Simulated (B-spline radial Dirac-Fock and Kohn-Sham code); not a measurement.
# Compton profile of Hs⁷⁵⁺

System: hassium as Hs⁷⁵⁺, [Ar] 3d10 4s2 4p3 (predicted ground configuration).

Input of the calculation (task.json; shells as n, l, electrons):

```json
{"items": [{
  "Z": 108,
  "q": 75,
  "cfg": [[1, 0, 2], [2, 0, 2], [2, 1, 6], [3, 0, 2], [3, 1, 6], [3, 2, 10], [4, 0, 2], [4, 1, 3]],
  "A": 269,
  "rrms": 5.9666,
  "do": ["scatter"],
  "s": [0.0, 0.08, 0.1, 0.12, 0.15, 0.18, 0.22, 0.27, 0.33, 0.41, 0.49, 0.6, 0.73, 0.89, 1.09, 1.32, 1.61, 1.96, 2.39, 2.91, 3.55, 4.32, 5.27],
  "pz": [0, 0.1, 0.14, 0.21, 0.3, 0.44, 0.64, 0.92, 1.3, 1.9, 2.8, 4.0, 5.8, 8.5, 12.0, 18.0, 26.0, 37.0, 54.0, 78.0, 110.0],
  "hv_scatter": [1000, 5000, 17479.3, 20000, 30000, 50000, 500000, 1000000]
}]}
```

Command: `python xray_run.py task.json out`

Level of theory: the impulse approximation on relativistic Hartree-Fock (Dirac-Fock) wave functions, averaged over the configuration; a radial finite-basis atomic code. pz is in atomic units of momentum; subshell profiles are per electron, for a selection of subshells; open shells are spread over both j values by their weights.

```csv
pz,J total,J 2p1/2,J 3s1/2,J 3p3/2,J 4p3/2
0,0.8793,0.00956,0.0442,0.0299,0.0523
0.64,0.8768,0.00956,0.0441,0.0299,0.0523
0.92,0.8743,0.00956,0.0439,0.0299,0.0523
1.3,0.8693,0.00956,0.0435,0.0299,0.0523
1.9,0.8582,0.00956,0.0427,0.0299,0.0521
2.8,0.8345,0.00956,0.0410,0.0298,0.0512
4,0.7919,0.00956,0.0379,0.0296,0.0481
5.8,0.7139,0.00956,0.0321,0.0288,0.0390
8.5,0.5974,0.00954,0.0224,0.0261,0.0209
12,0.4845,0.00946,0.0119,0.0198,0.00754
18,0.3364,0.00913,0.00424,0.00840,0.00564
26,0.1870,0.00820,0.00346,0.00207,0.00180
37,0.09054,0.00631,0.00214,0.00144,0.000470
54,0.03614,0.00352,0.000382,0.000888,0.000346
78,0.01383,0.00138,0.000104,0.000240,9.83e-05
110,0.005723,0.000433,9.08e-05,4.36e-05,1.77e-05
```

J(0) = 0.8793. The 4s1/2 subshell gives the largest part, 17 %.

Mean momentum ⟨p⟩ by subshell (a.u.): 1s1/2 159, 2s1/2 56.3, 2p1/2 71.8, 2p3/2 50.2, 3s1/2 27.3, 3p1/2 32.2, 3p3/2 26.0, 3d3/2 30.9, 3d5/2 29.4, 4s1/2 16.6, 4p1/2 18.7, 4p3/2 16.3.
